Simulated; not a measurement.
## Nudged elastic band run: C3H8BClO

The input (input.yaml):

```yaml
crystal:
  periodic: [false, false, false]
  atoms:
    - { symbol: C, position_ang: [0.283867, -1.663724, 0.169951] }
    - { symbol: C, position_ang: [0.971964, -0.347464, -0.160596] }
    - { symbol: Cl, position_ang: [2.363503, -0.687446, -1.318968] }
    - { symbol: C, position_ang: [0.052143, 0.707438, -0.762996] }
    - { symbol: B, position_ang: [-1.041052, 1.339351, 0.177883] }
    - { symbol: O, position_ang: [-1.051245, 1.052099, 1.502661] }
    - { symbol: H, position_ang: [-0.181653, -2.098036, -0.729074] }
    - { symbol: H, position_ang: [1.001091, -2.394062, 0.571576] }
    - { symbol: H, position_ang: [-0.498521, -1.492652, 0.926192] }
    - { symbol: H, position_ang: [1.468944, 0.05038, 0.73529] }
    - { symbol: H, position_ang: [0.65475, 1.562334, -1.127856] }
    - { symbol: H, position_ang: [-0.434314, 0.315546, -1.67604] }
    - { symbol: H, position_ang: [-1.861747, 2.112285, -0.274238] }
    - { symbol: H, position_ang: [-1.740629, 1.51485, 1.995015] }
basis:
  gaussian: { orbitals: def2-SVP }
hamiltonian:
  xc: b3lyp
neb:
  order_check: false
  images: 9
  f_tol: 0.05
  max_iterations: 60
  final_atoms:
    - { symbol: C, position_ang: [0.28326514, -1.66587095, 0.16577174] }
    - { symbol: C, position_ang: [0.97086386, -0.34770991, -0.15865437] }
    - { symbol: Cl, position_ang: [2.36737621, -0.68322315, -1.31219474] }
    - { symbol: C, position_ang: [0.05058413, 0.70577909, -0.76263427] }
    - { symbol: B, position_ang: [-1.04290437, 1.33730983, 0.17834347] }
    - { symbol: O, position_ang: [-1.04152938, 1.06380468, 1.50608345] }
    - { symbol: H, position_ang: [-0.17499839, -2.09998591, -0.73709367] }
    - { symbol: H, position_ang: [0.999372, -2.39522544, 0.57134846] }
    - { symbol: H, position_ang: [-0.50474907, -1.49740752, 0.91698492] }
    - { symbol: H, position_ang: [1.46306105, 0.04934162, 0.7400087] }
    - { symbol: H, position_ang: [-0.43317282, 0.31405997, -1.67689338] }
    - { symbol: H, position_ang: [0.65248271, 1.5626897, -1.12471315] }
    - { symbol: H, position_ang: [-1.87237922, 2.09954189, -0.2759832] }
    - { symbol: H, position_ang: [-1.73017085, 1.5277951, 1.99842606] }
  initial_path:
    images:
      - { positions_ang: [[0.283867, -1.663724, 0.169951], [0.971964, -0.347464, -0.160596], [2.363503, -0.687446, -1.318968], [0.052143, 0.707438, -0.762996], [-1.041052, 1.339351, 0.177883], [-1.051245, 1.052099, 1.502661], [-0.181653, -2.098036, -0.729074], [1.001091, -2.394062, 0.571576], [-0.498521, -1.492652, 0.926192], [1.468944, 0.05038, 0.73529], [0.65475, 1.562334, -1.127856], [-0.434314, 0.315546, -1.67604], [-1.861747, 2.112285, -0.274238], [-1.740629, 1.51485, 1.995015]] }
      - { positions_ang: [[0.28243631, -1.67877625, 0.15920328], [0.97670344, -0.3530363, -0.13543495], [2.38767708, -0.6854458, -1.24330691], [0.09351433, 0.70713869, -0.76590045], [-1.03621337, 1.33303631, 0.15492356], [-1.08704989, 1.03245128, 1.49739452], [-0.14702859, -2.09662353, -0.76187884], [0.98098642, -2.40017853, 0.58236656], [-0.53780744, -1.50050356, 0.88786948], [1.43147304, 0.03964393, 0.78838207], [0.41047171, 1.61247418, -1.14614568], [-0.38911998, 0.30928027, -1.68128725], [-1.84371266, 2.120279, -0.30582836], [-1.53522939, 1.53115932, 1.99844296]] }
      - { positions_ang: [[0.28100561, -1.6938285, 0.14845555], [0.98144288, -0.3586086, -0.1102739], [2.41185116, -0.6834456, -1.16764582], [0.13488566, 0.70683937, -0.76880489], [-1.03137473, 1.32672163, 0.13196412], [-1.12285478, 1.01280357, 1.49212805], [-0.11240419, -2.09521107, -0.79468368], [0.96088184, -2.40629506, 0.59315712], [-0.57709389, -1.50835513, 0.84954697], [1.39400208, 0.02890786, 0.84147415], [0.16619341, 1.66261436, -1.16443537], [-0.34392596, 0.30301454, -1.68653449], [-1.82567831, 2.12827299, -0.33741871], [-1.32982978, 1.54746864, 2.00187092]] }
      - { positions_ang: [[0.27957492, -1.70888075, 0.13770783], [0.98618232, -0.3641809, -0.08511286], [2.43602524, -0.6814454, -1.09198473], [0.17625698, 0.70654006, -0.77170934], [-1.0265361, 1.32040694, 0.10900467], [-1.15865967, 0.99315585, 1.48686157], [-0.07777978, -2.0937986, -0.82748852], [0.94077726, -2.41241159, 0.60394768], [-0.61638033, -1.51620669, 0.81122445], [1.35653112, 0.01817179, 0.89456622], [-0.07808488, 1.71275454, -1.18272505], [-0.29873194, 0.2967488, -1.69178174], [-1.80764397, 2.13626699, -0.36900907], [-1.12443017, 1.56377795, 2.00529888]] }
      - { positions_ang: [[0.27814422, -1.723933, 0.1269601], [0.99092176, -0.3697532, -0.05995181], [2.46019931, -0.67944519, -1.01632364], [0.21762831, 0.70624074, -0.77461378], [-1.02169747, 1.31409226, 0.08604523], [-1.19446456, 0.97350814, 1.4815951], [-0.04315538, -2.09238613, -0.86029336], [0.92067268, -2.41852812, 0.61473824], [-0.65566677, -1.52405825, 0.77290194], [1.31906017, 0.00743572, 0.94765829], [-0.32236318, 1.76289472, -1.20101474], [-0.25353792, 0.29048307, -1.69702899], [-1.78960963, 2.14426098, -0.40059942], [-0.91903056, 1.58008727, 2.00872684]] }
      - { positions_ang: [[0.27671353, -1.73898526, 0.11621238], [0.9956612, -0.3753255, -0.03479076], [2.48437339, -0.67744499, -0.94066255], [0.25899964, 0.70594143, -0.77751823], [-1.01685883, 1.30777757, 0.06308579], [-1.23026945, 0.95386042, 1.47632862], [-0.00853097, -2.09097367, -0.8930982], [0.9005681, -2.42464464, 0.6255288], [-0.69495321, -1.53190982, 0.73457942], [1.28158921, -0.00330035, 1.00075037], [-0.56664147, 1.8130349, -1.21930442], [-0.2083439, 0.28421734, -1.70227623], [-1.77157528, 2.15225498, -0.43218978], [-0.71363095, 1.59639659, 2.0121548]] }
      - { positions_ang: [[0.27802385, -1.7243624, 0.12612425], [0.99070173, -0.36980238, -0.05956348], [2.46097396, -0.67860062, -1.01496899], [0.21731654, 0.70590896, -0.77454144], [-1.02206794, 1.31368402, 0.08613732], [-1.19252144, 0.97584927, 1.48227959], [-0.04182446, -2.09277612, -0.86189729], [0.92032888, -2.4187608, 0.61469273], [-0.65691239, -1.52500936, 0.77106052], [1.31788358, 0.00722804, 0.94860203], [-0.53994774, 1.51323991, -1.31082222], [-0.03617858, 0.53991181, -1.58676362], [-1.79173607, 2.14171236, -0.40094847], [-0.91693893, 1.58267629, 2.00940905]] }
      - { positions_ang: [[0.27933418, -1.70973953, 0.13603612], [0.98574227, -0.36427927, -0.0843362], [2.43757452, -0.67975625, -1.08927543], [0.17563344, 0.70587649, -0.77156465], [-1.02727705, 1.31959047, 0.10918886], [-1.15477342, 0.99783813, 1.48823055], [-0.07511794, -2.09457856, -0.83069638], [0.94008966, -2.41287696, 0.60385666], [-0.61887156, -1.5181089, 0.80754162], [1.35417795, 0.01775644, 0.8964537], [-0.51325401, 1.21344493, -1.40234001], [0.13598674, 0.79560628, -1.471251], [-1.81189686, 2.13116974, -0.36970715], [-1.12024691, 1.568956, 2.0066633]] }
      - { positions_ang: [[0.2806445, -1.69511667, 0.14594799], [0.9807828, -0.35875615, -0.10910893], [2.41417508, -0.68091189, -1.16358186], [0.13395034, 0.70584402, -0.76858785], [-1.03248616, 1.32549693, 0.1322404], [-1.11702541, 1.01982698, 1.49418152], [-0.10841142, -2.09638101, -0.79949548], [0.95985044, -2.40699312, 0.59302059], [-0.58083073, -1.51120844, 0.84402272], [1.39047231, 0.02828483, 0.84430536], [-0.48656028, 0.91364994, -1.4938578], [0.30815206, 1.05130075, -1.35573838], [-1.83205764, 2.12062713, -0.33846584], [-1.32355489, 1.5552357, 2.00391755]] }
      - { positions_ang: [[0.28195482, -1.68049381, 0.15585987], [0.97582333, -0.35323303, -0.13388165], [2.39077564, -0.68206752, -1.2378883], [0.09226724, 0.70581155, -0.76561106], [-1.03769526, 1.33140338, 0.15529193], [-1.0792774, 1.04181583, 1.50013248], [-0.14170491, -2.09818346, -0.76829457], [0.97961122, -2.40110928, 0.58218453], [-0.5427899, -1.50430798, 0.88050382], [1.42676668, 0.03881323, 0.79215703], [-0.45986655, 0.61385495, -1.58537559], [0.48031738, 1.30699522, -1.24022577], [-1.85221843, 2.11008451, -0.30722452], [-1.52686287, 1.5415154, 2.0011718]] }
      - { positions_ang: [[0.28326514, -1.66587095, 0.16577174], [0.97086386, -0.34770991, -0.15865437], [2.36737621, -0.68322315, -1.31219474], [0.05058413, 0.70577909, -0.76263427], [-1.04290437, 1.33730983, 0.17834347], [-1.04152938, 1.06380468, 1.50608345], [-0.17499839, -2.09998591, -0.73709367], [0.999372, -2.39522544, 0.57134846], [-0.50474907, -1.49740752, 0.91698492], [1.46306105, 0.04934162, 0.7400087], [-0.43317282, 0.31405997, -1.67689338], [0.65248271, 1.5626897, -1.12471315], [-1.87237922, 2.09954189, -0.2759832], [-1.73017085, 1.5277951, 1.99842606]] }
```

Run as:

```bash
$ dft run input.yaml --threads 2 --pin off --max-ram 3072MiB --backend cpu --events-out ev --progress --plain --runs-dir out
```

Output, in part (warnings, iteration lines, the closing report on the highest movable image, with atoms numbered from 0):

```
NEB end point (image 0): max|allowed force component| = 4.802e-3 eV/Å (the criterion of neb.relax_end_points is 1.000e-2)
NEB end point (image 10): max|allowed force component| = 6.987e-3 eV/Å (the criterion of neb.relax_end_points is 1.000e-2)
NEB iter   1: max|band force component| = 4.885e1 eV/Å  barrier→ = 13.6925 eV  barrier← = 13.6925 eV  Δτ_max = 0.2000 Å  (302 SCF iters)
NEB iter   2: max|band force component| = 6.885e0 eV/Å  barrier→ = 5.0916 eV  barrier← = 5.0916 eV  Δτ_max = 0.2000 Å  (298 SCF iters)
NEB iter   3: max|band force component| = 3.847e0 eV/Å  barrier→ = 4.3860 eV  barrier← = 4.3859 eV  Δτ_max = 0.1995 Å  (268 SCF iters)
NEB iter   4: max|band force component| = 2.022e0 eV/Å  barrier→ = 4.3313 eV  barrier← = 4.3313 eV  Δτ_max = 0.2000 Å  (264 SCF iters)
NEB iter   5: max|band force component| = 2.288e0 eV/Å  barrier→ = 3.8448 eV  barrier← = 3.8448 eV  Δτ_max = 0.0991 Å  (276 SCF iters)
NEB iter   6: max|band force component| = 2.126e0 eV/Å  barrier→ = 4.1617 eV  barrier← = 4.1617 eV  Δτ_max = 0.1006 Å  (271 SCF iters)
NEB iter   7: max|band force component| = 1.592e0 eV/Å  barrier→ = 4.3071 eV  barrier← = 4.3070 eV  Δτ_max = 0.0987 Å  (268 SCF iters)
NEB iter   8: max|band force component| = 1.052e0 eV/Å  barrier→ = 4.2539 eV  barrier← = 4.2539 eV  Δτ_max = 0.1024 Å  (261 SCF iters)
NEB iter   9: max|band force component| = 1.046e0 eV/Å  barrier→ = 4.1133 eV  barrier← = 4.1132 eV  Δτ_max = 0.0500 Å  (265 SCF iters)
NEB iter  10: max|band force component| = 5.594e-1 eV/Å  barrier→ = 4.0265 eV  barrier← = 4.0265 eV  Δτ_max = 0.1005 Å  (261 SCF iters)
NEB iter  11: max|band force component| = 1.489e0 eV/Å  barrier→ = 3.9287 eV  barrier← = 3.9287 eV  CI = image 5  Δτ_max = 0.0999 Å  (263 SCF iters)
NEB iter  12: max|band force component| = 7.076e-1 eV/Å  barrier→ = 4.0930 eV  barrier← = 4.0930 eV  CI = image 5  Δτ_max = 0.1461 Å  (265 SCF iters)
NEB iter  13: max|band force component| = 4.693e-1 eV/Å  barrier→ = 4.0942 eV  barrier← = 4.0942 eV  CI = image 5  Δτ_max = 0.1082 Å  (263 SCF iters)
NEB iter  14: max|band force component| = 2.068e-1 eV/Å  barrier→ = 4.0880 eV  barrier← = 4.0879 eV  CI = image 5  Δτ_max = 0.1984 Å  (254 SCF iters)
NEB iter  15: max|band force component| = 1.864e-1 eV/Å  barrier→ = 4.0765 eV  barrier← = 4.0764 eV  CI = image 5  Δτ_max = 0.1889 Å  (258 SCF iters)
NEB iter  16: max|band force component| = 1.654e-1 eV/Å  barrier→ = 4.0665 eV  barrier← = 4.0665 eV  CI = image 5  Δτ_max = 0.1133 Å  (264 SCF iters)
NEB iter  17: max|band force component| = 1.543e-1 eV/Å  barrier→ = 4.0555 eV  barrier← = 4.0555 eV  CI = image 5  Δτ_max = 0.0947 Å  (258 SCF iters)
NEB iter  18: max|band force component| = 1.542e-1 eV/Å  barrier→ = 4.0484 eV  barrier← = 4.0483 eV  CI = image 5  Δτ_max = 0.1098 Å  (254 SCF iters)
NEB iter  19: max|band force component| = 1.920e-1 eV/Å  barrier→ = 4.0429 eV  barrier← = 4.0428 eV  CI = image 5  Δτ_max = 0.0554 Å  (259 SCF iters)
NEB iter  20: max|band force component| = 3.665e-1 eV/Å  barrier→ = 4.0409 eV  barrier← = 4.0409 eV  CI = image 5  Δτ_max = 0.0278 Å  (259 SCF iters)
NEB iter  21: max|band force component| = 1.250e-1 eV/Å  barrier→ = 4.0388 eV  barrier← = 4.0388 eV  CI = image 5  Δτ_max = 0.0555 Å  (263 SCF iters)
NEB iter  22: max|band force component| = 1.281e-1 eV/Å  barrier→ = 4.0381 eV  barrier← = 4.0380 eV  CI = image 5  Δτ_max = 0.0278 Å  (259 SCF iters)
NEB iter  23: max|band force component| = 5.414e-2 eV/Å  barrier→ = 4.0375 eV  barrier← = 4.0375 eV  CI = image 5  Δτ_max = 0.0552 Å  (245 SCF iters)
NEB iter  24: max|band force component| = 7.873e-2 eV/Å  barrier→ = 4.0372 eV  barrier← = 4.0371 eV  CI = image 5  Δτ_max = 0.0277 Å  (244 SCF iters)
NEB iter  25: max|band force component| = 6.296e-2 eV/Å  barrier→ = 4.0370 eV  barrier← = 4.0370 eV  CI = image 5  Δτ_max = 0.0555 Å  (228 SCF iters)
NEB iter  26: max|band force component| = 5.830e-2 eV/Å  barrier→ = 4.0369 eV  barrier← = 4.0369 eV  CI = image 5  Δτ_max = 0.1099 Å  (237 SCF iters)
NEB iter  27: max|band force component| = 1.305e-1 eV/Å  barrier→ = 4.0368 eV  barrier← = 4.0368 eV  CI = image 5  Δτ_max = 0.0555 Å  (247 SCF iters)
NEB iter  28: max|band force component| = 4.158e-1 eV/Å  barrier→ = 4.0368 eV  barrier← = 4.0368 eV  CI = image 5  Δτ_max = 0.0278 Å  (244 SCF iters)
NEB iter  29: max|band force component| = 7.448e-2 eV/Å  barrier→ = 4.0368 eV  barrier← = 4.0368 eV  CI = image 5  Δτ_max = 0.0555 Å  (240 SCF iters)
NEB iter  30: max|band force component| = 7.532e-2 eV/Å  barrier→ = 4.0368 eV  barrier← = 4.0368 eV  CI = image 5  Δτ_max = 0.0555 Å  (241 SCF iters)
NEB iter  31: max|band force component| = 1.396e-1 eV/Å  barrier→ = 4.0368 eV  barrier← = 4.0368 eV  CI = image 5  Δτ_max = 0.0278 Å  (240 SCF iters)
NEB iter  32: max|band force component| = 7.285e-2 eV/Å  barrier→ = 4.0368 eV  barrier← = 4.0368 eV  CI = image 5  Δτ_max = 0.0555 Å  (228 SCF iters)
NEB iter  33: max|band force component| = 7.101e-2 eV/Å  barrier→ = 4.0368 eV  barrier← = 4.0368 eV  CI = image 5  Δτ_max = 0.0555 Å  (244 SCF iters)
NEB iter  34: max|band force component| = 1.267e-1 eV/Å  barrier→ = 4.0368 eV  barrier← = 4.0368 eV  CI = image 5  Δτ_max = 0.0278 Å  (250 SCF iters)
NEB iter  35: max|band force component| = 1.550e-1 eV/Å  barrier→ = 4.0368 eV  barrier← = 4.0368 eV  CI = image 5  Δτ_max = 0.0139 Å  (233 SCF iters)
NEB iter  36: max|band force component| = 5.474e-2 eV/Å  barrier→ = 4.0368 eV  barrier← = 4.0368 eV  CI = image 5  Δτ_max = 0.0278 Å  (222 SCF iters)
NEB iter  37: max|band force component| = 8.291e-2 eV/Å  barrier→ = 4.0368 eV  barrier← = 4.0368 eV  CI = image 5  Δτ_max = 0.0139 Å  (244 SCF iters)
NEB iter  38: max|band force component| = 6.596e-2 eV/Å  barrier→ = 4.0368 eV  barrier← = 4.0368 eV  CI = image 5  Δτ_max = 0.0139 Å  (215 SCF iters)
NEB iter  39: max|band force component| = 4.540e-2 eV/Å  barrier→ = 4.0368 eV  barrier← = 4.0368 eV  CI = image 5  Δτ_max = 0.0000 Å  (453 SCF iters)
Total energy: -18477.38919458 eV, -679.0315284766 hartree
Atom 0 at     0.422433    -1.985178    -0.170358 Å, force    -0.000003    -0.000004    -0.000000 eV/Å
Atom 1 at     0.567786    -0.498787     0.130730 Å, force     0.000012     0.000013     0.000005 eV/Å
Atom 2 at     2.375205    -0.056444    -0.187819 Å, force    -0.000011    -0.000003     0.000002 eV/Å
Atom 3 at    -0.362651     0.339926    -0.678456 Å, force     0.000003    -0.000010    -0.000026 eV/Å
Atom 4 at    -0.766347     1.641050     0.165018 Å, force    -0.000022     0.000017    -0.000018 eV/Å
Atom 5 at    -0.308434     1.712864     1.452317 Å, force     0.000025    -0.000027     0.000028 eV/Å
Atom 6 at     0.598584    -2.191706    -1.237401 Å, force     0.000001     0.000000    -0.000000 eV/Å
Atom 7 at     1.149118    -2.566957     0.414804 Å, force    -0.000000     0.000000     0.000000 eV/Å
Atom 8 at    -0.595644    -2.318379     0.087890 Å, force     0.000000     0.000000    -0.000000 eV/Å
Atom 9 at     0.469145    -0.303202     1.199760 Å, force    -0.000000    -0.000002     0.000000 eV/Å
Atom 10 at    -1.007309     1.185292    -1.052860 Å, force     0.000009     0.000003     0.000021 eV/Å
Atom 11 at    -0.417103     0.003553    -1.725086 Å, force    -0.000003    -0.000000     0.000005 eV/Å
Atom 12 at    -1.491675     2.515613    -0.275023 Å, force    -0.000000    -0.000001     0.000002 eV/Å
Atom 13 at    -0.646008     2.493253     1.905285 Å, force    -0.000011     0.000013    -0.000018 eV/Å
Dipole moment:    -0.649529     0.243134     0.013804 e Å
```

The run converged. The profile has 3 maxima (images 2, 5, 8) with wells between them (images 3, 7): this band takes more than one step, which may be the mechanism or a detour left from its start path. Neighbouring images differ by up to 3.8 eV, so the band resolves the path poorly. A vibrational analysis at the climbing image gives one clearly imaginary mode, 1794i cm⁻¹: a first-order saddle point.

Final band:

```
image  path coordinate (Å)  energy (kcal/mol)
    0                 0.00                0.0
    1                 1.37                1.6
    2                 2.75                2.9
    3                 4.12                0.7
    4                 5.49                8.0
    5                 6.85               93.1
    6                 8.13                5.9
    7                 9.42                2.8
    8                10.71                3.0
    9                12.00                1.4
   10                13.29                0.0
```

Time of the run: 8.9 min on 2 threads of AMD EPYC 9R45 96-Core Processor (Zen 5), on a shared host, peak memory 0.37 GiB.
